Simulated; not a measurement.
Species: AsH2, charge 0, doublet. AsH2 (SMILES [AsH2], doublet).
B3LYP-D3(BJ)/def2-TZVP minimum from the program:
```
As
H 1 1.5300
H 1 1.5300 2 90.76
```
Charge 0, spin multiplicity 2.

Quantity: atomisation energy (electronic, to ground-state atoms), in kcal/mol. Radicals and triplets start from unrestricted determinants; spin-orbit coupling is neglected. Cores are frozen in correlated methods (noble-gas shells, and filled d and f shells in the p block). No relativity. CBS(X,Y): correlation extrapolated as X^-3, Hartree-Fock from the larger set (Q,5: extrapolated as (X+1)exp(-9√X)). A bracket is a step between two methods taken in the basis named. Double hybrids freeze cores in their MP2 part. For partners of very few electrons the exact lower level stands in for a higher one.

CCSD(T)/CBS(cc-pVQZ,cc-pV5Z) + [CCSDT(Q) - CCSD(T)]/cc-pVQZ + [CCSDTQ - CCSDT(Q)]/cc-pVDZ gives 139.4 kcal/mol.

Q: How far off this value is PBE/def2-TZVPD, in which direction, and which of these levels come nearer: r2SCAN/def2-TZVPD, B3LYP/def2-TZVPD, PBE0/def2-TZVPD, wB97M-V/def2-TZVPD, B2PLYP/def2-TZVPD, CCSD(T)/CBS(cc-pVQZ,cc-pV5Z)?

A: PBE gives 141.0 kcal/mol, 1.6 kcal/mol above it. Differences of the others: r2SCAN/def2-TZVPD 2.9; B3LYP/def2-TZVPD 5.3; PBE0/def2-TZVPD -0.8; wB97M-V/def2-TZVPD 2.3; B2PLYP/def2-TZVPD -0.5; CCSD(T)/CBS(cc-pVQZ,cc-pV5Z) -0.1 kcal/mol. Nearer than PBE: PBE0/def2-TZVPD, B2PLYP/def2-TZVPD, CCSD(T)/CBS(cc-pVQZ,cc-pV5Z).
